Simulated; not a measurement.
Reactions of CH5FSiTe, SMILES `FC([SiH3])[TeH]`.

Gas-phase electronic energies from the program, PBE0-D4/def2-TZVP geometries. CBS: MP2 limit from def2 TZ/QZ plus the TZ coupled-cluster correction, frozen cores. This one scheme is used for every species. Functionals use def2-TZVPP. B3LYP here is the variant with VWN-RPA as its local correlation; programs differ in this. Elements past krypton have def2 core potentials. For Br, Ga, Te outer-core shells are correlated without core-valence functions, which leaves a few kJ/mol of doubt a bond. Scalar relativity is left out up to krypton. Each species was taken in one conformer, which may not be the lowest. Close contacts that the SMILES don't draw, and that count in the energies: O···B 1.68 Å in `BCO`.

```json
{"reaction": "`FC([SiH3])[TeH]` + `BCO` → `BCO[SiH3]` + `FC[TeH]`", "CCSD(T)/CBS(def2) (kJ/mol)": "?"}
{"reaction": "`FC([SiH3])[TeH]` + BH₃ → `B[TeH]` + `FC[SiH3]`", "CCSD(T)/CBS(def2) (kJ/mol)": "-115"}
{"reaction": "`FC([SiH3])[TeH]` + CH₃OH → `COC(F)[TeH]` + SiH₄", "CCSD(T)/CBS(def2) (kJ/mol)": "29"}
{"reaction": "`FC([SiH3])[TeH]` + HBr → `FC([SiH3])Br` + H₂Te", "CCSD(T)/CBS(def2) (kJ/mol)": "21"}
{"reaction": "`FC([SiH3])[TeH]` + `NBO` → `NB(O)[TeH]` + `FC[SiH3]`", "CCSD(T)/CBS(def2) (kJ/mol)": "-59"}
{"reaction": "`FC([SiH3])[TeH]` + `C=C=C(F)Cl` → `FC(Cl)=C=C[SiH3]` + `FC[TeH]`", "CCSD(T)/CBS(def2) (kJ/mol)": "?"}
{"reaction": "`FC([SiH3])[TeH]` + `[CH2]1[CH2][GaH]1` → `[SiH3][Ga]1[CH2][CH2]1` + `FC[TeH]`", "CCSD(T)/CBS(def2) (kJ/mol)": "?"}
{"reaction": "`FC([SiH3])[TeH]` + `NC(O)=S` → `OC(=S)N[SiH3]` + `FC[TeH]`", "CCSD(T)/CBS(def2) (kJ/mol)": "-68"}
{"reaction": "`FC([SiH3])[TeH]` + NH₃ → `NC(F)[SiH3]` + H₂Te", "CCSD(T)/CBS(def2) (kJ/mol)": "9"}
```

(1) Fill in the missing values. (An estimate is asked.)

Largest T1 diagnostic: 0.016, for `[SiH3][Ga]1[CH2][CH2]1`.

Results:

(1) The calculation gave: `FC([SiH3])[TeH]` + `BCO` → `BCO[SiH3]` + `FC[TeH]`: -96.9 kJ/mol; `FC([SiH3])[TeH]` + `C=C=C(F)Cl` → `FC(Cl)=C=C[SiH3]` + `FC[TeH]`: -19.1 kJ/mol; `FC([SiH3])[TeH]` + `[CH2]1[CH2][GaH]1` → `[SiH3][Ga]1[CH2][CH2]1` + `FC[TeH]`: -88.0 kJ/mol.

Wall times of runs on species here (2 to 11 atoms): PBE0-D4/def2-TZVPP single point (23 runs), 0.25 to 4.2 s each; PBE0-D4/def2-TZVP relaxation (23 runs), 1.4 to 50 s each; CCSD(T)/def2-TZVPP single point (23 runs), 0.75 s to 4.4 min each; PBE0-D4/def2-TZVP vibrational analysis (19 runs), 1.5 s to 2.8 min each. They ran on 2 to 4 threads of various AMD EPYC, Arm Neoverse and Intel Xeon processors (where recorded). Some hosts were shared with other jobs. The program was a development build.
